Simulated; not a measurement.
Values are calculated unless marked as measured or tabulated.
Po, 84 electrons, occupied as [Hg] 6p2 5f2 (not the ground configuration). Code: a radial shooting solver on a logarithmic mesh with Libxc functionals. Model: scalar-relativistic Kohn-Sham, PBE, spin-unpolarised, spherical densities, point nucleus.

Radial electron density D(r) = 4 pi r^2 rho(r):

```
   r/bohr * D(r) (the largest magnitude, 157, reaches the edge; | marks zero)
0.0005966 | *
0.0008416 |   *
 0.001197 |     *
 0.001688 |         *
   0.0024 |              *
 0.003386 |                     *
 0.004814 |                              *
 0.006791 |                                     *
 0.009579 |                                        *
  0.01362 |                                       *
  0.01921 |                                    *
  0.02732 |                                        *
  0.03853 |                                                    *
  0.05479 |                                                      *
  0.07729 |                                            *
    0.109 |                                                *
    0.155 |                                                 *
   0.2187 |                               *
   0.3109 |                                  *
   0.4386 |                           *
   0.6236 |           *
   0.8797 |        *
    1.241 |    *
    1.764 | *
    2.489 |*
    3.539 *
    4.992 *
    7.098 *
    10.01 *
    14.12 *
    20.08 *
    28.33 *
```

D(r) has 5 maxima, at r = 0.0101, 0.0478, 0.133, 0.340, 9.10 bohr, and minima at 0.0198, 0.0851, 0.241, 5.32 bohr, inside which lie 1.86, 10.92, 30.03, 82.20 electrons.

Timing: the run behind this took 0.28 s of wall time on one thread (processor not recorded).
